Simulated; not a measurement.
C2H8Si2 can be A, `[SiH3]/C=C/[SiH3]`, or B, `CC1[SiH2][SiH2]1`.

Calculated with an electronic-structure code (gas phase, PBE0-D4/def2-TZVP geometries, no zero-point term in ΔE). CBS: MP2 limit from def2 TZ/QZ plus the TZ coupled-cluster correction, frozen cores. This one scheme is used for every species. Functionals use def2-TZVPP. B3LYP here is the variant with VWN-RPA as its local correlation; programs differ in this.

Problem. Which isomer does CCSD(T)/CBS put lower? Give the gap. (An estimate is asked.)

Solution. The program gave: A, by 7.9 kcal/mol.

Problem. Give E(B) − E(A) in kcal/mol with PBE-D4, B3LYP, B3LYP-D4, ωB97M-V, MP2/def2-TZVPP, CCSD(T)/def2-TZVPP, HF/def2-TZVPP. (Estimate.)

Solution. The program gave: PBE-D4 1.5, B3LYP 10.4, B3LYP-D4 9.7, ωB97M-V 7.2, MP2/def2-TZVPP 7.0, CCSD(T)/def2-TZVPP 8.5, HF/def2-TZVPP 18.6. None reverses the order clearly.

Largest T1 diagnostic: 0.012.

The D4 term adds −0.7 kcal/mol with B3LYP and −0.4 kcal/mol with PBE0; it sums over pairs of atoms, weighted by their polarisabilities, and B3LYP, whose exchange is more repulsive, gets the larger term. In def2-TZVPP, CCSD(T) changes the Hartree–Fock value by −10.1 kcal/mol (the triples alone add −0.9 kcal/mol) and MP2 changes it by −11.6 kcal/mol.

Wall times of runs on species here (12 atoms): PBE-D4/def2-TZVPP single point (2 runs), 2.8 to 3.3 s each on 2 to 4 threads; PBE0-D4/def2-TZVP vibrational analysis, 58 s on one NVIDIA H100 GPU, with 2 threads. They ran on AMD EPYC 7R13 or AMD EPYC 7R43. The hosts and some GPUs were shared, so the times are rough. The program was a development build.
